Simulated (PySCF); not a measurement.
**TDDFT excited states: C7H5IO2Ru**

Species: RuCp(CO)2I, C₇H₅IO₂Ru (singlet state).
SMILES: `[O+]#[C-]->[Ru+]1234([I])(<-[C-]#[O+])<-[cH]5[cH]->1[cH]->2[cH-]->3[cH]->45`

Computed, not measured: PySCF 2.14.0, density-fitted response routines, TDDFT PBE0/def2-SVPD, vertical, gas phase, core orbitals frozen in the response, def2 core potentials past Kr. Geometry: PBE0-D3(BJ)/def2-SVP; no solvent, vibrations or thermal averaging. Spin–orbit coupling is left out.

Problem. List the vertical singlet excitations with oscillator strengths and describe the spectrum.

Solution. 

| state | E (eV) | λ (nm) | ν̃ (cm⁻¹) | f | \|μ\| (D) | main configurations (H = HOMO, L = LUMO) |
| --- | --- | --- | --- | --- | --- | --- |
| S1 | 2.84 | 436.8 | 22890 | 0.0001 | 0.11 | H→L (96%) |
| S2 | 3.05 | 406.1 | 24620 | 0.0002 | 0.13 | H-1→L (94%) |
| S3 | 3.85 | 322.0 | 31060 | 0.0046 | 0.56 | H→L+1 (91%) |
| S4 | 4.09 | 303.5 | 32950 | 0.0000 | 0.02 | H-1→L+1 (90%) |
| S5 | 4.21 | 294.5 | 33950 | 0.037 | 1.53 | H-2→L (69%), H-4→L (17%) |
| S6 | 4.42 | 280.7 | 35630 | 0.0007 | 0.21 | H→L+2 (62%), H-3→L (29%) |
| S7 | 4.63 | 267.8 | 37340 | 0.0012 | 0.26 | H→L+3 (78%), H-3→L (8%) |
| S8 | 4.66 | 265.8 | 37620 | 0.0005 | 0.17 | H-3→L (51%), H→L+2 (27%), H→L+3 (16%) |
| S9 | 4.70 | 263.5 | 37950 | 0.0089 | 0.71 | H-1→L+2 (57%), H-5→L (27%) |
| S10 | 4.82 | 257.4 | 38850 | 0.0007 | 0.20 | H→L+4 (50%), H→L+5 (28%), H-1→L+2 (13%) |

Triplets (Tamm–Dancoff): T1 2.44 eV, H→L (95%); T2 2.67 eV, H-1→L (93%); T3 3.55 eV, H→L+1 (81%), H-3→L+1 (9%); T4 3.67 eV, H-2→L (88%).

The lowest singlet lies at 2.84 eV (437 nm, visible) and is dark (f under 0.0005); its leading configuration is HOMO→LUMO (96%). The strongest level in the table is S5 at 4.21 eV (295 nm, f = 0.037). For S1 the Löwdin share of ruthenium is 16% in HOMO and 41% in LUMO; for S5 the Löwdin share of ruthenium is 29% in HOMO-2 and 41% in LUMO. Of the 10 states listed, 1 reaches f = 0.01 and 4 stay under 0.0005. Weighted by f, the mean energy of these states is 4.28 eV. Orbital energies (eV): HOMO-3 -8.17, HOMO-2 -7.59, HOMO-1 -6.43, HOMO -6.24, LUMO -1.93, LUMO+1 -1.14, LUMO+2 -0.54. 2 computed singlets (S1 to S2) lie in the visible range (380 to 750 nm), S2 for one at 406 nm, dark in the vertical dipole picture (f under 0.0005); light of that wavelength is violet, and its complementary colour is yellow-green; a Tamm–Dancoff triplet lies at 508 nm, without intensity as long as spin–orbit coupling is left out. The vertical ionisation energy (ΔSCF) is 7.92 eV, 3.10 eV above S10. The window holds the lowest 10 singlets.

The TDDFT PBE0/def2-SVPD run behind this (16 atoms in its input) took 21 min (wall time) on one thread of Intel Xeon at 2.5 GHz, with a peak memory of 1.5 GiB. The host was shared, so the time is rough.
